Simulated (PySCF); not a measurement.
Heavy-atom effects in `C[NH][TlH2-][NH3+]`, CH9N2Tl

Molfile (atoms numbered from 1):
```
CH9N2Tl
     RDKit          3D

 13 12  0  0  0  0  0  0  0  0999 V2000
    1.9164    0.4195   -0.0310 C   0  0  0  0  0  0  0  0  0  0  0  0
    0.7536   -0.2050    0.5578 N   0  0  0  0  0  0  0  0  0  0  0  0
   -0.6693   -1.3056   -0.7139 Tl  0  0  0  0  0  4  0  0  0  0  0  0
   -1.9476    0.6241    0.2647 N   0  0  0  0  0  0  0  0  0  0  0  0
    1.6312    0.9712   -0.9435 H   0  0  0  0  0  0  0  0  0  0  0  0
    2.3721    1.1653    0.6509 H   0  0  0  0  0  0  0  0  0  0  0  0
    2.7343   -0.2694   -0.3309 H   0  0  0  0  0  0  0  0  0  0  0  0
    1.0308   -0.7496    1.3735 H   0  0  0  0  0  0  0  0  0  0  0  0
   -1.4041   -2.6177    0.1286 H   0  0  0  0  0  0  0  0  0  0  0  0
   -0.5200   -0.7676   -2.3468 H   0  0  0  0  0  0  0  0  0  0  0  0
   -1.0300    0.7884    0.7205 H   0  0  0  0  0  0  0  0  0  0  0  0
   -2.6702    0.5020    0.9710 H   0  0  0  0  0  0  0  0  0  0  0  0
   -2.1908    1.4275   -0.3112 H   0  0  0  0  0  0  0  0  0  0  0  0
  1  2  1  0
  2  3  1  0
  3  4  1  0
  1  5  1  0
  1  6  1  0
  1  7  1  0
  2  8  1  0
  3  9  1  0
  3 10  1  0
  4 11  1  0
  4 12  1  0
  4 13  1  0
M  CHG  2   3  -1   4   1
M  END
```

Level of theory for the GIAO shieldings: PBE0/pcJ-1 (dyall-v2z on Tl), isolated molecule, finite nuclei, structure from PBE0-D3(BJ)/def2-SVP (PySCF integrals, density fitting).

Equivalent atoms are averaged.

Isotropic shieldings, Schrödinger Hamiltonian:
```
      atoms  σ (ppm)
        Tl3     6328
         N2    216.5
         N4    227.9
         C1    144.7
   H5/H6/H7    28.27
         H8    30.66
     H9/H10    27.55
H11/H12/H13    29.01
```

Problem. How do these values change with scalar relativity and with spin–orbit coupling?

Solution. 
```json
{"atoms": "Tl3", "place against the nearest atom past Zn": "itself", "scalar change": "-92", "spin change": "+5243", "σ, full (ppm)": "11479"}
{"atoms": "N2", "place against the nearest atom past Zn": "bonded", "scalar change": "-28.0", "spin change": "-5.3", "σ, full (ppm)": "183.2"}
{"atoms": "N4", "place against the nearest atom past Zn": "bonded", "scalar change": "-3.3", "spin change": "+12.1", "σ, full (ppm)": "236.6"}
{"atoms": "C1", "place against the nearest atom past Zn": "2 bonds away", "scalar change": "-0.7", "spin change": "+0.1", "σ, full (ppm)": "144.1"}
{"atoms": "H5/H6/H7", "place against the nearest atom past Zn": "3 bonds away", "scalar change": "-0.04", "spin change": "-0.52", "σ, full (ppm)": "27.71"}
{"atoms": "H8", "place against the nearest atom past Zn": "2 bonds away", "scalar change": "-0.89", "spin change": "-0.50", "σ, full (ppm)": "29.27"}
{"atoms": "H9/H10", "place against the nearest atom past Zn": "bonded", "scalar change": "-1.85", "spin change": "-9.80", "σ, full (ppm)": "15.91"}
{"atoms": "H11/H12/H13", "place against the nearest atom past Zn": "2 bonds away", "scalar change": "+0.06", "spin change": "0.00", "σ, full (ppm)": "29.07"}
```

Scalar change: spin-free X2C less non-relativistic. Spin change: spin–orbit X2C less spin-free X2C; at a heavy nucleus it also holds the spin-dependent field terms, which shield all compounds of the element alike (a few ppm at F already). Among H and C the largest spin change is at H9/H10 (bonded): deshielded by 9.80 ppm, so its chemical shift rises against a spin-free estimate.

Problem. How much does spin–orbit coupling lower the total energy, and what happens to the HOMO–LUMO gap?

Solution. With screened-nuclear spin–orbit coupling the energy falls by 617.2 eV, nearly all of it in the cores of the heavy atoms; the gap goes from 5.66 to 5.64 eV.

Timing: 3 timed runs behind this (PBE0/pcJ-1 Tl:dyall-v2z NMR shielding; inputs of 13 atoms) took 1.9 to 7.6 min of wall time each, on one thread of Intel Xeon Platinum 8488C. The hosts were shared, so the times are rough.
